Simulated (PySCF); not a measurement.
# Tl(III) with different ligands

Computed with PySCF 2.14.0, PBE, def2-SVP on the ligands, density fitting, scalar-relativistic core potentials, no spin-orbit coupling, vacuum. The metal has def2-SVP with ECP60. Each complex is relaxed within the symmetry of a template of the same shape. Distances are means of the shortest metal–ligand contacts, charges and spins Mulliken's; removal energies are rigid, with the ligand's formal charge and no counterpoise, so too large; for an anion taken off a cation in vacuum most of it is the attraction of opposite charges, and multiply charged cations can part far more cheaply with an electron moved from ligand to metal.

```
    complex  point group  M–first ligand (Å)  charge on M (e)  HOMO–LUMO gap (eV)  removal of one first-named ligand (eV)  strongest infrared band, degenerate modes summed (cm⁻¹)    unstable modes (below −25 cm⁻¹)
 [Tl(CN)2]+          D∞h               2.051             0.70                4.55                                   17.08                                                     2220                                  0
[Tl(NCO)2]+          C2v               2.040             0.91                2.30                                   16.37                                                     2241  0 (lowest -18 cm⁻¹, within noise)
```

Problem. What does the calculation give for [Tl(OH)2]+?

Solution. point group: C2, M–first ligand (Å): 2.012, charge on M (e): 1.00, HOMO–LUMO gap (eV): 2.79, removal of one first-named ligand (eV): 20.61, strongest infrared band, degenerate modes summed (cm⁻¹): 3572, unstable modes (below −25 cm⁻¹): 0.
```xyz
5

Tl    0.0000    0.0000    0.6932
O     1.9902    0.2015    0.9062
H     2.4456   -0.1968    0.1231
O    -1.9902   -0.2015    0.9062
H    -2.4456    0.1968    0.1231
```

Members with unstable modes aren't minima as they stand: saddle points kept by symmetry or, where the modes are soft, flat surfaces and noise. One start shape was tried for each, so a minimum needn't be the lowest isomer.

Timing: 12 timed runs behind this (inputs of 5 to 7 atoms) needed 0.6 s to 1.7 min of wall time each (median 13 s), on 2 threads of Arm Neoverse V1 or Arm Neoverse V2. The hosts were shared with other jobs, which can slow a run.
